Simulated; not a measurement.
Program: an electronic-structure code.

The input (input.yaml):

```yaml
crystal:
  lattice:
    - [5.048742, 0.0, 0.0]
    - [0.0, 5.048742, 0.0]
    - [0.0, 0.0, 16.835561]
  atoms:
    - { symbol: H, position: [0.4277868, 0.0, 0.0593981] }
    - { symbol: H, position: [0.0722132, 0.0, 0.0593981] }
    - { symbol: H, position: [0.9277868, 0.0, 0.0593981] }
    - { symbol: H, position: [0.5722132, 0.0, 0.0593981] }
    - { symbol: H, position: [0.4277868, 0.5, 0.0593981] }
    - { symbol: H, position: [0.0722132, 0.5, 0.0593981] }
    - { symbol: H, position: [0.9277868, 0.5, 0.0593981] }
    - { symbol: H, position: [0.5722132, 0.5, 0.0593981] }
    - { symbol: C, position: [0.25, 0.0, 0.097098] }
    - { symbol: C, position: [0.75, 0.0, 0.097098] }
    - { symbol: C, position: [0.25, 0.5, 0.097098] }
    - { symbol: C, position: [0.75, 0.5, 0.097098] }
    - { symbol: C, position: [0.25, 0.25, 0.1501108] }
    - { symbol: C, position: [0.75, 0.25, 0.1501108] }
    - { symbol: C, position: [0.25, 0.75, 0.1501108] }
    - { symbol: C, position: [0.75, 0.75, 0.1501108] }
    - { symbol: C, position: [0.01112662, 0.26222623, 0.20160816] }
    - { symbol: C, position: [0.52150603, 0.25452213, 0.20059517] }
    - { symbol: C, position: [0.01253184, 0.75973016, 0.20396031] }
    - { symbol: C, position: [0.5168546, 0.74656082, 0.20446927] }
    - { symbol: C, position: [0.02654422, 0.02660997, 0.25295125] }
    - { symbol: C, position: [0.52821167, 0.02347758, 0.261556] }
    - { symbol: C, position: [0.01904286, 0.48824755, 0.25434904] }
    - { symbol: C, position: [0.53405294, 0.48927596, 0.26287749] }
    - { symbol: C, position: [0.27181662, 0.10128088, 0.29562638] }
    - { symbol: C, position: [0.80990391, 0.10298255, 0.30706399] }
    - { symbol: C, position: [0.26911788, 0.41683171, 0.30656368] }
    - { symbol: C, position: [0.78807322, 0.44023272, 0.30709124] }
    - { symbol: H, position: [0.30675443, 0.52812859, 0.36346148] }
    - { symbol: H, position: [0.833673, 0.54027384, 0.36026973] }
basis:
  ecutwfc: 420.0
kpoints:
  mp_grid: { grid: [2, 2, 1] }
hamiltonian:
  xc: lda
  pseudopotentials: { kind: paw, paw: { folder: soft_1 } }
scf:
  occupations: { method: fermi_dirac, width: 0.02 }
  lower_state_search: "off"
  max_iter: 75
md:
  timestep: 0.5
  n_steps: 25
  ensemble: nvt
  temperature: 2400.0
  initial_velocities: maxwell_boltzmann
  seed: 827214
  friction: 0.02
  constraints: [{ sites: [0, 1, 2, 3, 4, 5, 6, 7, 8, 9, 10, 11, 12, 13, 14, 15] }]
```

Command:

```bash
$ dft run input.yaml --threads 1 --pin off --max-ram 3072MiB --backend cpu --events-out ev --progress --plain --runs-dir out
```

Problem. What does the program answer?

Solution. The input was rejected before any iteration.

```
Error: YAML parse error: error: line 51 column 13: unknown variant `nvt`, expected one of nve, nve_milne, nvt_langevin, nvt_nose_hoover, npt_langevin
  --> <input>:51:13
   |
49 |   timestep: 0.5
50 |   n_steps: 25
51 |   ensemble: nvt
   |             ^ unknown variant `nvt`, expected one of nve, nve_milne, nvt_langevin, nvt_nose_hoover, npt_langevin
52 |   temperature: 2400.0
53 |   initial_velocities: maxwell_boltzmann
```

The LDA dynamics run behind this (30 atoms in its input) lasted 0.02 s of wall time on one thread of Arm Neoverse V2. The host was shared, so the time is rough. The program was a development build.
